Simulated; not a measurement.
Hs I, configuration [Rn] 5f14 6d6 7s2.

All-electron calculation, scalar-relativistic Kohn-Sham, LDA (Slater exchange, Perdew-Wang correlation), spin-polarised, spherical densities, point nucleus; open shells are filled with parallel spins first (spin-orbit coupling, left out, can overturn this in heavy ions); hard spherical wall at 6 bohr. Program: a radial shooting solver on a logarithmic mesh with Libxc functionals.

Energy parts (eV):
part                       energy
total                 -1159326.84
kinetic                1508028.41
electron-nucleus      -3068119.71
Hartree                 417574.00
exchange-correlation    -16809.54

Orbitals (lengths in bohr, moments of r in powers of bohr; <r^-3> diverges for s and p1/2):
orbital  occ.  eigenvalue (eV)       <r^4>  <r^-3>   <1/r>
1s up       1        -175031.1   7.711e-08       -   173.7
1s down     1        -175031.1   7.711e-08       -   173.7
2s up       1        -35003.26   9.641e-06       -   40.88
2s down     1        -35003.17   9.641e-06       -   40.88
2p up       3        -26816.18  0.00001109   97610   29.83
2p down     3        -26816.09  0.00001109   97610   29.83
3s up       1        -9273.651   0.0003425       -   14.64
3s down     1        -9273.606   0.0003425       -   14.64
3p up       3        -7081.353   0.0004880   25290   11.65
3p down     3        -7081.307   0.0004879   25290   11.65
3d up       5        -5676.701   0.0003893    2336   10.55
3d down     5        -5676.632   0.0003893    2336   10.55
4s up       1        -2586.393    0.006467       -   6.400
4s down     1        -2586.311    0.006467       -   6.400
4p up       3        -1877.547     0.01022    7216   5.264
4p down     3        -1877.466     0.01022    7216   5.264
4d up       5        -1342.857     0.01244   625.1   4.724
4d down     5        -1342.765     0.01244   625.1   4.724
4f up       7        -830.7327     0.01164   146.3   4.375
4f down     7        -830.6461     0.01164   146.3   4.375
5s up       1        -641.3030     0.09664       -   3.013
5s down     1        -641.1245     0.09664       -   3.013
5p up       3        -407.9185      0.1750    2006   2.481
5p down     3        -407.7488      0.1749    2006   2.480
5d up       5        -216.8818      0.3130   150.5   2.105
5d down     5        -216.6894      0.3120   150.6   2.106
6s up       1        -105.2050       1.930       -   1.324
6s down     1        -104.3550       1.897       -   1.330
6p up       3         -46.9823       5.318   352.7   1.006
6p down     3         -45.4715       5.212   359.7   1.014
5f up       7         -42.0114       1.038   23.32   1.625
5f down     7         -41.5773       1.006   23.49   1.631
7s up       1          -7.7942       84.03       -  0.4740
7s down     1          -6.2992       92.04       -  0.4607
6d up       5          -5.2343       38.86   12.32  0.6315
6d down     1          -3.3915       43.51   12.06  0.6225
7p up       0           0.8142       183.9   38.37  0.3608
7p down     0           1.6914       194.1   34.64  0.3512
7d up       0          10.2758       286.9   5.185  0.3619
7d down     0          10.9296       289.7   5.487  0.3680
6f up       0          11.6842       251.2  0.3127  0.3007
6f down     0          12.3984       264.3  0.2571  0.2927

The highest occupied level is 6d down at -3.392 eV. Summed over all electrons, <r^2> = 79.36 bohr^2, which gives a Langevin (diamagnetic) susceptibility term of -62.9 x 10^-6 cm^3/mol. The density falls to 0.001 e/bohr^3 at r = 4.50 bohr. The pressure on the wall is 2.78 GPa.

Cost: the calculation behind this took 0.3 s (wall time) on one thread (processor not recorded).
